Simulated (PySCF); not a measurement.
Isomers of C5H10N2Si, one GFN2-xTB conformer each. Single-point energies are computed at PBE0/pcSseg-1 (PySCF, gas phase, no added dispersion term), electronic only.

```
                     SMILES  GFN2-xTB relative energy (kcal/mol)
     N#C[C@H]1CCN([SiH3])C1                                 28.7
[H]/N=C/[C@](C)(C#C)N[SiH3]                                 80.7
            CC#C[SiH]1NCCN1                                 45.7
   C[C@@H]1CN[Si@@H](C#N)C1                                 46.1
            CCc1nccn1[SiH3]                                  0.0
          Cc1cnn([SiH3])c1C                                  9.9
     [H]/N=C(\CN)CC#C[SiH3]                                 93.2
           C[SiH](C)n1cccn1                                 29.0
```

Conformers: `[N:1]#[C:2][C@H:3]1[CH2:4][CH2:5][N:6]([SiH3:7])[CH2:8]1` with C2–C3–C4–C5 108°, C3–C4–C5–N6 33°, C4–C5–N6–Si7 157°, C5–N6–C8–C3 36°; `[H]/[N:6]=[CH:5]/[C@@:3]([C:2]#[CH:1])([CH3:4])[NH:7][SiH3:8]` with C2–C3–C5–N6 -105°, C2–C3–N7–Si8 -171°; `[CH3:1][C:2]#[C:3][SiH:4]1[NH:5][CH2:6][CH2:7][NH:8]1` with C3–Si4–N5–C6 135°, Si4–N5–C6–C7 -31°, N5–C6–C7–N8 38°, C6–C7–N8–Si4 -29°; `[CH3:1][C@@H:2]1[CH2:3][NH:4][Si@@H:5]([C:6]#[N:7])[CH2:8]1` with C1–C2–C3–N4 -166°, C2–C3–N4–Si5 31°, C3–N4–Si5–C6 -125°, N4–Si5–C8–C2 -15°; `[CH3:1][CH2:2][c:3]1[n:4][cH:5][cH:6][n:7]1[SiH3:8]` with C1–C2–C3–N4 -105°; `[H]/[N:1]=[C:2](\[CH2:3][NH2:4])[CH2:5][C:6]#[C:7][SiH3:8]` with N1–C2–C3–N4 14°, C2–C3–N4–H -173° and 68°, N1–C2–C5–C6 -118°; `[CH3:1][SiH:2]([CH3:3])[n:4]1[cH:5][cH:6][cH:7][n:8]1` with C1–Si2–N4–C5 29°.

Task: What does PBE0/pcSseg-1 give for the same structures?

Result: 
```csv
SMILES,PBE0/pcSseg-1 E (Eh),PBE0/pcSseg-1 (kcal/mol),GFN2-xTB (kcal/mol),point group
C[SiH](C)n1cccn1,-595.03935,0.0,29.0,C1
C[C@@H]1CN[Si@@H](C#N)C1,-595.03929,0.0,46.1,C1
CCc1nccn1[SiH3],-595.02768,7.3,0.0,C1
Cc1cnn([SiH3])c1C,-595.01251,16.8,9.9,Cs
CC#C[SiH]1NCCN1,-595.00231,23.2,45.7,C1
N#C[C@H]1CCN([SiH3])C1,-594.99750,26.3,28.7,C1
[H]/N=C(\CN)CC#C[SiH3],-594.93003,68.6,93.2,C1
[H]/N=C/[C@](C)(C#C)N[SiH3],-594.91699,76.8,80.7,C1
```

GFN2-xTB puts CCc1nccn1[SiH3] lowest instead; measured from each level's own lowest isomer, the values differ by up to 46.1 kcal/mol (C[C@@H]1CN[Si@@H](C#N)C1: 46.1 against 0.0). As drawn, the lowest has an aromatic ring, an N–N linkage and an Si–C bond, which the highest lacks; the highest has a C≡C bond, a C=N bond and an N–H bond, which the lowest lacks. Neighbours under 2.5 kcal/mol apart (C[SiH](C)n1cccn1 and C[C@@H]1CN[Si@@H](C#N)C1) can change places with a better method, another conformer or zero-point energy.

Task: Which frontier levels, dipoles and rotational constants go with these structures?

Result: 
```csv
SMILES,"HOMO (eV, PBE0/pcSseg-1)",LUMO (eV),dipole (D),"A, B, C (MHz)"
C[SiH](C)n1cccn1,-7.09,0.42,2.20,"3339, 1261, 974.1"
C[C@@H]1CN[Si@@H](C#N)C1,-7.18,-0.46,4.60,"3453, 1037, 946.5"
CCc1nccn1[SiH3],-6.45,0.14,3.33,"1982, 1907, 1057"
Cc1cnn([SiH3])c1C,-6.53,0.40,2.42,"3306, 1315, 962.3"
CC#C[SiH]1NCCN1,-6.32,0.19,1.14,"4214, 819.4, 788.9"
N#C[C@H]1CCN([SiH3])C1,-6.83,0.27,3.60,"4401, 934.1, 844.0"
[H]/N=C(\CN)CC#C[SiH3],-7.25,-0.18,2.84,"3065, 687.5, 608.2"
[H]/N=C/[C@](C)(C#C)N[SiH3],-7.06,-0.56,1.10,"2264, 1284, 1034"
```

Time and hardware: 8 timed runs behind this (PBE0/pcSseg-1 NMR shielding; inputs of 18 atoms) needed 28 s to 1.7 min of wall time each (median 31 s), on one thread of various Arm Neoverse and Intel Xeon processors (where recorded). Some hosts were shared, so the times are rough.
